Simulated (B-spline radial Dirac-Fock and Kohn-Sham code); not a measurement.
## Form factor and incoherent scattering function of Hs¹⁰¹⁺

System: Hs¹⁰¹⁺, configuration [He] 2s2 2p3 (predicted ground configuration).

Input file task.json (cfg lists n, l and occupation; rrms is the nuclear radius in fm):

```json
{"items": [{
  "Z": 108,
  "q": 101,
  "cfg": [[1, 0, 2], [2, 0, 2], [2, 1, 3]],
  "A": 269,
  "rrms": 5.9666,
  "do": ["scatter"],
  "s": [0.0, 0.05, 0.1, 0.15, 0.2, 0.25, 0.3, 0.35, 0.4, 0.45, 0.5, 0.6, 0.7, 0.8, 0.9, 1.0, 1.1, 1.2, 1.4, 1.6, 1.8, 2.0, 2.5, 3.0, 3.5, 4.0, 5.0, 6.0],
  "pz": [0, 0.1, 0.15, 0.21, 0.31, 0.45, 0.66, 0.97, 1.4, 2.1, 3.0, 4.4, 6.4, 9.4, 14.0, 20.0, 29.0, 43.0, 62.0, 91.0, 130.0],
  "hv_scatter": [1000, 5000, 8047.8, 17479.3, 20000, 30000, 200000, 1000000]
}]}
```

Run with: `python xray_run.py task.json out`

Model: configuration-average Dirac-Fock orbitals. Program: a radial B-spline solver. f₀ is the Fourier transform of the spherical electron density, S the Waller-Hartree incoherent function, and s = sin θ/λ.

| s (Å⁻¹) | f₀ | S |
| --- | --- | --- |
| 0 | 7.000 | 0.000 |
| 0.05 | 7.000 | 0.000 |
| 0.1 | 6.999 | 0.001 |
| 0.15 | 6.998 | 0.003 |
| 0.2 | 6.997 | 0.005 |
| 0.25 | 6.995 | 0.007 |
| 0.3 | 6.993 | 0.010 |
| 0.35 | 6.990 | 0.014 |
| 0.4 | 6.987 | 0.018 |
| 0.45 | 6.984 | 0.023 |
| 0.5 | 6.980 | 0.028 |
| 0.6 | 6.971 | 0.040 |
| 0.7 | 6.960 | 0.055 |
| 0.8 | 6.948 | 0.071 |
| 0.9 | 6.935 | 0.090 |
| 1 | 6.920 | 0.111 |
| 1.1 | 6.903 | 0.134 |
| 1.2 | 6.885 | 0.159 |
| 1.4 | 6.844 | 0.215 |
| 1.6 | 6.797 | 0.279 |
| 1.8 | 6.744 | 0.350 |
| 2 | 6.687 | 0.428 |
| 2.5 | 6.520 | 0.650 |
| 3 | 6.325 | 0.904 |
| 3.5 | 6.107 | 1.184 |
| 4 | 5.870 | 1.480 |
| 5 | 5.360 | 2.091 |
| 6 | 4.833 | 2.687 |

f₀ starts at the number of electrons, 7. The sum of ⟨r²⟩ over the electrons is 0.01102 bohr².

Values without a named source are computed, but for edge energies of neutral atoms, which are taken from tables.
